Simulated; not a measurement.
Species: the manganese ion Mn2+. Configuration: [Ne] 3s1 3p6 3d6 (not the ground configuration).

All-electron calculation, scalar-relativistic Kohn-Sham, Wu-Cohen GGA, spin-polarised, spherical densities, point nucleus; open shells are filled with parallel spins first. Program: a radial shooting solver on a logarithmic mesh with Libxc functionals.

Energy parts (eV):
part                      energy
total                 -31411.282
kinetic                31757.745
electron-nucleus      -74583.118
Hartree                12808.010
exchange-correlation   -1393.919

Orbitals (lengths in bohr, moments of r in powers of bohr; r(90%) holds 90 % of the orbital's charge):
| orbital | occ. | eigenvalue (eV) | r(90%) | <1/r> | <r> | <r^4> |
|---|---|---|---|---|---|---|
| 1s up | 1 | -6450.339 | 0.109 | 24.92 | 0.06092 | 0.00006404 |
| 1s down | 1 | -6449.775 | 0.109 | 24.92 | 0.06092 | 0.00006404 |
| 2s up | 1 | -763.9655 | 0.434 | 5.300 | 0.2797 | 0.01495 |
| 2s down | 1 | -761.5884 | 0.433 | 5.308 | 0.2792 | 0.01482 |
| 2p up | 3 | -650.7231 | 0.405 | 5.202 | 0.2472 | 0.01154 |
| 2p down | 3 | -648.7761 | 0.404 | 5.210 | 0.2467 | 0.01141 |
| 3s up | 1 | -107.1338 | 1.27 | 1.668 | 0.8483 | 1.113 |
| 3s down | 0 | -101.0756 | 1.28 | 1.656 | 0.8542 | 1.156 |
| 3p up | 3 | -75.8526 | 1.38 | 1.533 | 0.8967 | 1.556 |
| 3p down | 3 | -70.0311 | 1.40 | 1.517 | 0.9071 | 1.661 |
| 3d up | 5 | -27.2907 | 1.87 | 1.197 | 1.098 | 5.609 |
| 3d down | 1 | -22.2287 | 2.04 | 1.145 | 1.175 | 8.218 |
| 4s up | 0 | -20.0730 | 3.72 | 0.5206 | 2.528 | 80.59 |
| 4s down | 0 | -18.3952 | 3.90 | 0.4926 | 2.650 | 97.59 |
| 4p up | 0 | -14.2737 | 4.45 | 0.4326 | 3.007 | 164.9 |
| 4p down | 0 | -13.0886 | 4.70 | 0.4057 | 3.177 | 205.4 |

The highest occupied level is 3d down at -22.229 eV. The configuration is held as typed, so some empty levels lie below it. The density falls to 0.001 e/bohr^3 at r = 3.08 bohr. Summed over all electrons, <r^2> = 16.73 bohr^2, which gives a Langevin (diamagnetic) susceptibility term of -13.2 x 10^-6 cm^3/mol. Spin moment in Bohr magnetons: 5.

Time and hardware: the run behind this took 0.18 s on one thread (processor not recorded).
